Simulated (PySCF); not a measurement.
Gas-phase reaction: 2 Si(OH)3OCH3 ⇌ Si2O(OH)6 + CH3OCH3

Energies from PySCF, thermal terms from the rigid-rotor harmonic-oscillator model, ideal gas at 1 bar. † marks an energy on the PBE0/def2-TZVP geometry and frequencies. MP2 and CCSD(T) freeze the core. All species are closed-shell singlets. B3LYP is the form with VWN-RPA correlation. Si(OH)3OCH3, Si2O(OH)6: computed as isolated molecules; such fragments, hydroxides, amides, oligomers or adducts are transient or little studied in the gas. MP2 isn't extrapolated to the basis-set limit. CCSD(T) isn't extrapolated to the basis-set limit.

MP2/def2-TZVPP† gives ΔH°(298 K) = -44 kJ.

Task: What do MP2/def2-SVP†, B3LYP/def2-TZVP†, CCSD(T)/def2-SVP† give?

Result: MP2/def2-SVP†: -50 kJ; B3LYP/def2-TZVP†: -38 kJ; CCSD(T)/def2-SVP†: -50 kJ. For scale, ΔH°(298 K) is -44 kJ at this level, -44 kJ at ωB97M-V/def2-TZVP†, and runs from -53 to -35 kJ over the 18 levels computed.
